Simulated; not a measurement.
Input (PBE0/def2-TZVPD):

Input:
```yaml
crystal:
  periodic: [false, false, false]
  atoms:
    - {symbol: Br, position_ang: [-0.00000000, -0.00000000, -1.76654860]}
    - {symbol: B, position_ang: [0.00000000, 0.00000000, 0.00000000]}
    - {symbol: Br, position_ang: [0.00000000, 0.00000000, 1.76654860]}
basis:
  gaussian:
    orbitals: def2-TZVPD
hamiltonian:
  xc: {name: PBE0}
total_charge: 1
output: {forces: true}
```

Output:

```
WARN dft: RAYON_NUM_THREADS=1 ignored (pool sized by the plan → 1); use --threads N
Functional definition: PBE0
integrals: 0.08 GiB planned
1109 factors; their error is unknown
mean field: 0.75 GiB planned
mean field evaluation 1: about -140742.7269 eV, gradient 2.2e1 eV
mean field evaluation 2: about -140741.9871 eV, gradient 2.6e1 eV
mean field evaluation 4: about -140743.9426 eV, gradient 1.2e0 eV
mean field evaluation 8: about -140744.5692 eV, gradient 5.2e-1 eV
mean field evaluation 16: about -140744.5694 eV, gradient 2.8e-5 eV
mean field -140744.56938993 eV, -5172.2675249845 hartree, gradient 6.3e-6 eV, S^2 0.000000; 0 other end points of the search recorded, 0 dependent functions left out
the calculation of the forces begins
reference -140744.56941873 eV, -5172.2675260427 hartree; 37, 37 occupied and 114, 114 virtual orbitals, 1109 factors
Total energy: -140744.56941873 eV, -5172.2675260427 hartree
Atom 0 at    -0.000000    -0.000000    -1.766549 Å, force    -0.000000     0.000000     0.167470 eV/Å
Atom 1 at     0.000000     0.000000     0.000000 Å, force     0.000000    -0.000000    -0.000000 eV/Å
Atom 2 at     0.000000     0.000000     1.766549 Å, force    -0.000000     0.000000    -0.167470 eV/Å
Dipole moment:     0.000000     0.000000     0.000000 e Å
```
